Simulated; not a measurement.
Reactions of `S[PH][GaH2]`.

Calculated with an electronic-structure code (gas phase, PBE0-D4/def2-TZVP geometries, no zero-point term in ΔE). CCSD(T)/CBS is the MP2 limit (def2-TZVPP, def2-QZVPP) plus CCSD(T) − MP2 in def2-TZVPP, frozen cores. This one scheme is used for every species. Functionals use def2-TZVPP. def2 core potentials past Kr. For Ga, I, Se outer-core shells are correlated without core-valence functions, which leaves a few kJ/mol of doubt a bond. Scalar relativity is left out up to krypton. Each species was taken in one conformer, which may not be the lowest. Close contacts that the SMILES don't draw, and that count in the energies: Ga···S 2.53 Å in `S[PH][GaH2]`; Ga···Cl 2.78 Å in `Cl[SiH2][CH2][GaH2]`; Ga···O 2.10 Å in `[CH3][Al]([OH])[Se][GaH2]`.

```tsv
reaction	ωB97M-V (kcal/mol)	ωB97X-V (kcal/mol)	CCSD/CBS(def2) (kcal/mol)	MP2/CBS(def2) (kcal/mol)
`S[PH][GaH2]` + `[SiH3]CS` → `[SiH3]C[S][GaH2]` + `PS`	-9.6	-10.4	-10.1	-9.3
`S[PH][GaH2]` + `[OH][AlH2]` → `[AlH2][O][GaH2]` + `PS`	-5.1	-6.9	-5.5	-3.5
`S[PH][GaH2]` + `OC[SiH2]Cl` → `Cl[SiH2][CH2][GaH2]` + `OPS`	-19.3	-18.4	-19.1	-20.6
`S[PH][GaH2]` + `C#C[SiH2]O` → `C#C[SiH2][GaH2]` + `OPS`	30.0	28.7	31.2	34.1
`S[PH][GaH2]` + HI → `[GaH2][I]` + `PS`	-19.5	-20.5	-20.3	-19.4
`S[PH][GaH2]` + `[CH3][Al]([OH])[SeH]` → `[CH3][Al]([OH])[Se][GaH2]` + `PS`	-22.5	-22.9	-22.3	-22.0
`S[PH][GaH2]` + propene → `C=C[CH2][GaH2]` + `PS`	15.4	15.3	15.4	14.2
```

Q: Give the CCSD(T)/CBS values in the same order. (Estimate.)

A: The calculation gave: -9.2, -3.9, -18.6, 32.0, -18.6, -21.5, 15.5 kcal/mol.

Largest T1 diagnostic: 0.015, for `[AlH2][O][GaH2]`.

Wall-clock times of runs on species here (2 to 11 atoms): PBE0-D4/def2-TZVPP single point (17 runs), 0.35 to 7 s each on 2 to 4 threads, plus one NVIDIA H100 GPU for one of the runs; PBE0-D4/def2-TZVP vibrational analysis (15 runs), 3.6 s to 3.6 min each on 2 to 4 threads, plus one NVIDIA H100 GPU for one of the runs. They ran on various AMD EPYC and Arm Neoverse processors (where recorded). Some hosts and some GPUs were shared, and the program was a development build.
